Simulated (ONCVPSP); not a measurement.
**What one change does to a pseudopotential (neptunium (Np), ONCV)**

```
Element                 : Np (Z = 93)
Generator               : ONCVPSP 4.0.1
Type                    : optimised norm-conserving Vanderbilt (ONCV)
Functional              : LDA (Perdew-Wang 92)
Relativity              : fully relativistic
Frozen core             : [Xe] 4f14 5d10
Valence charge          : 15
Reference configuration : 5f4 6s2 6p6 6d1 7s2
Partial waves           : 6s+7s: rc 2.45 bohr, ncon 4, nbas 7, qcut 6 1/bohr, 3 projectors, debl 1.2 Ha; 6p: rc 2.45 bohr, ncon 4, nbas 8, qcut 5.2 1/bohr, 2 projectors, debl 1.6 Ha; 6d: rc 3.35 bohr, ncon 4, nbas 8, qcut 4 1/bohr, 3 projectors, debl 3.4 Ha; 5f: rc 1.40 bohr, ncon 4, nbas 9, qcut 14.4 1/bohr, 3 projectors, debl 2.7 Ha
Local potential         : polynomial inside 1.00 bohr (lpopt 5, dvloc0 1 Ha)
Core correction         : none
```

Open shells are filled in proportion to 2j + 1.

Change: f: qcut 10.2.

Cutoffs: the cutoffs (Ha) at which the residual kinetic energy of the hardest occupied pseudo-wave falls to 1 and 0.1 mHa per electron; they do not see the model core or the augmentation charge, which bear on the density cutoff. Errors are all-electron minus pseudo energies relative to the spin-unpolarised reference configuration.

Problem. Predict the effect on cutoff, ghosts and configuration errors.

Solution. The potential gets softer (63 Ha and 73 Ha → 46 Ha and 54 Ha); both files keep a bound ghost (p, s); the errors of the 3 common tests hardly move. The waves are optimised to have the least kinetic energy above qcut, so the cutoff follows it (qcut²/2 in Ha).

| quantity | base | changed |
| --- | --- | --- |
| cutoff, loose | 63 Ha | 46 Ha |
| cutoff, tight | 73 Ha | 54 Ha |
| loose cutoff by channel | s 11 Ha, p 9.0 Ha, d 5.1 Ha, f 63 Ha | s 11 Ha, p 9.0 Ha, d 5.1 Ha, f 46 Ha |
| bound ghosts | s, p3/2, p1/2 | s, p3/2, p1/2 |
| GHOST(+) flags under 300 eV | d5/2 at 133.3 eV, d3/2 at 159.2 eV | d5/2 at 133.3 eV, d3/2 at 159.2 eV |
| tests with a reliable result | 3 of 4 | 3 of 4 |
| error for 5f4 6s2 6p6 6d1 7s1, meV [ΔE 7.05 eV] | 0.0 | 0.0 |
| error for 5f4 6s2 6p6 6d1 7s0, meV [ΔE 19.59 eV] | -0.3 | -0.4 |
| error for 5f4 6s2 6p5 6d1 7s2, meV [ΔE 29.50 eV] | -8.9 | -8.4 |
| s: phases at 2.49 bohr within 0.05 rad from the reference energy up to (Ha; the scan ends near 5) | to the end of the scan | to the end of the scan |
| p3/2: phases at 2.49 bohr within 0.05 rad from the reference energy up to (Ha; the scan ends near 5) | to the end of the scan | to the end of the scan |
| p1/2: phases at 2.49 bohr within 0.05 rad from the reference energy up to (Ha; the scan ends near 5) | 4.9 | 4.9 |
| d5/2: phases at 3.40 bohr within 0.05 rad from the reference energy up to (Ha; the scan ends near 5) | 4.9 | 4.9 |
| d3/2: phases at 3.40 bohr within 0.05 rad from the reference energy up to (Ha; the scan ends near 5) | to the end of the scan | to the end of the scan |
| f7/2: phases at 1.42 bohr within 0.05 rad from the reference energy up to (Ha; the scan ends near 5) | to the end of the scan | to the end of the scan |
| f5/2: phases at 1.42 bohr within 0.05 rad from the reference energy up to (Ha; the scan ends near 5) | to the end of the scan | to the end of the scan |

 A true bound ghost makes a file unfit for plane-wave use even where its test errors are small: the radial tests pick states by their node count and pass the ghost by.

The phases are scanned on a grid, which can step over a narrow ghost, so a range of agreement may be shorter than given.

Timing: two timed runs behind this took 13 s of wall time each, on one thread (processor not recorded).
